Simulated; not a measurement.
Reactions of C3H7BSi (`[SiH3]CC1=CB1`).

Isolated molecules relaxed with PBE0-D4/def2-TZVP; ΔE leaves out vibrations. CBS: MP2 limit from def2 TZ/QZ plus the TZ coupled-cluster correction, frozen cores. This one scheme is used for every species, atoms too. For atomizations the MP2-based limit and the directly extrapolated one differ by several kJ/mol either way, and by 10 to 25 for some Ge, Se and Sn compounds, so smaller differences from it don't rank the levels. Functionals use def2-TZVPP. Open shells (•) are unrestricted, without spin–orbit coupling. Spin–orbit coupling would lower the free atoms: a little for B, C, Si. Each species was taken in one conformer, which may not be the lowest.

```csv
reaction,CCSD(T)/CBS(def2) (eV)
`[SiH3]CC1=CB1` → B• + 3 C• + 7 H• + Si•,47.84
`[SiH3]CC1=CB1` + `BC` → `CBC1=CB1` + `C[SiH3]`,?
`[SiH3]CC1=CB1` → `B[SiH]1CC1=C`,?
`[SiH3]CC1=CB1` + `[NH2][AlH][Cl]` → `[SiH3][NH][AlH][Cl]` + `CC1=CB1`,-0.52
`[SiH3]CC1=CB1` + `O[SiH2]N[SiH3]` → `[SiH3]N[SiH2]O[SiH3]` + `CC1=CB1`,-1.08
`[SiH3]CC1=CB1` → `C#CB[SiH2]C`,0.33
`[SiH3]CC1=CB1` + `O[Si](O)(F)F` → `O[Si](F)(F)O[SiH3]` + `CC1=CB1`,-1.08
`[SiH3]CC1=CB1` → `B[SiH](C)C#C`,0.58
```

(1) Fill in the missing values. (Estimate.)

Largest T1 diagnostic: 0.016, for `B[SiH]1CC1=C`.

Results:

(1) Computed: `[SiH3]CC1=CB1` + `BC` → `CBC1=CB1` + `C[SiH3]`: -0.79 eV; `[SiH3]CC1=CB1` → `B[SiH]1CC1=C`: +1.29 eV.

Wall-clock times of runs on species here (6 to 14 atoms): PBE0-D4/def2-TZVPP single point (14 runs), 0.7 to 5.5 s each on 2 to 4 threads, plus one NVIDIA H100 GPU for one of the runs; PBE0-D4/def2-TZVP vibrational analysis (10 runs), 18 s to 3.2 min each on 2 to 4 threads. They ran on various AMD EPYC, Arm Neoverse and Intel Xeon processors (where recorded). Some hosts and some GPUs were shared with other jobs. The program was a development build.
